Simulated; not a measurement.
Results of a calculation; reference values are marked as such.
Species: Ti2+. Configuration: [Ar] 3d2 (the NIST ground configuration).

Code: a radial shooting solver on a logarithmic mesh with Libxc functionals. Model: non-relativistic Kohn-Sham, BLYP, spin-unpolarised, spherical densities, point nucleus.

Energy parts (hartree):
total: -848.58067
kinetic: 847.86796
electron-nucleus: -1998.01468
Hartree: 343.16572
exchange-correlation: -41.59968

Orbitals (lengths in bohr, moments of r in powers of bohr; <r^-3> diverges for s and p1/2; r(max) is where P^2 peaks):
| orbital | occ. | eigenvalue (hartree) | <r^-3> | <1/r> | <r^4> | r(max) |
|---|---|---|---|---|---|---|
| 1s | 2 | -178.4111 | - | 21.53 | 0.0001117 | 0.04613 |
| 2s | 2 | -20.09575 | - | 4.491 | 0.02834 | 0.2713 |
| 2p | 6 | -16.88989 | 258.3 | 4.431 | 0.02239 | 0.2203 |
| 3s | 2 | -2.84802 | - | 1.385 | 2.277 | 0.8749 |
| 3p | 6 | -2.00398 | 29.77 | 1.263 | 3.364 | 0.9025 |
| 3d | 2 | -0.72818 | 2.159 | 0.9247 | 16.21 | 0.9653 |

The highest occupied level is 3d at -19.815 eV. The density falls to 0.001 e/bohr^3 at r = 3.17 bohr. Summed over all electrons, <r^2> = 16.86 bohr^2, which gives a Langevin (diamagnetic) susceptibility term of -13.4 x 10^-6 cm^3/mol. Virial ratio -V/T = 2.00084.

The run behind this took 0.06 s on one thread (processor not recorded).
